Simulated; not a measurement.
Consider the redistribution: `[NH2][AlH][CH2][GeH3]` + `BO` → `[NH2][AlH2]` + `BO[CH2][GeH3]`.

Computed with an electronic-structure code on PBE0-D4/def2-TZVP structures; ΔE is electronic, products minus reactants. CCSD(T)/CBS is the MP2 limit (def2-TZVPP, def2-QZVPP) plus CCSD(T) − MP2 in def2-TZVPP, frozen cores. This one scheme is used for every species. For Ge outer-core shells are correlated without core-valence functions, which leaves a few kJ/mol of doubt a bond. Scalar relativity is left out up to krypton. Each species was taken in one conformer, which may not be the lowest.

```json
{"species": "`[NH2][AlH][CH2][GeH3]`", "CCSD(T)/def2-TZVPP energy (Eh)": "-2415.15669"}
{"species": "`BO`", "CCSD(T)/def2-TZVPP energy (Eh)": "-101.75204"}
{"species": "`[NH2][AlH2]`", "CCSD(T)/def2-TZVPP energy (Eh)": "-299.09544"}
{"species": "`BO[CH2][GeH3]`", "CCSD(T)/def2-TZVPP energy (Eh)": "-2217.76979"}
```

Task: Work out ΔE.

Result: ΔE = (-299.09544) + (-2217.76979) − (-2415.15669) − (-101.75204) = 0.04350 Eh = +114.2 kJ/mol. CCSD(T)/CBS gives +117.4 kJ/mol.

Largest T1 diagnostic among the species: 0.014.

From PBE to PBE0 (25 % exact exchange), in def2-TZVPP and without D4, ΔE moves by +5.1 kJ/mol. In def2-TZVPP, CCSD(T) changes the Hartree–Fock value by +11.8 kJ/mol (the triples alone add +0.9 kJ/mol) and MP2 changes it by +20.4 kJ/mol.

Wall-clock times of runs on species here (5 to 12 atoms): PBE0-D4/def2-TZVPP single point (4 runs), 0.65 to 3.5 s each; CCSD(T)/def2-TZVPP single point (4 runs), 2.5 s to 3.4 min each. They ran on 2 to 4 threads of Arm Neoverse V1 or Arm Neoverse V2 (where recorded). Some hosts were shared, so the times are rough. The program was a development build.
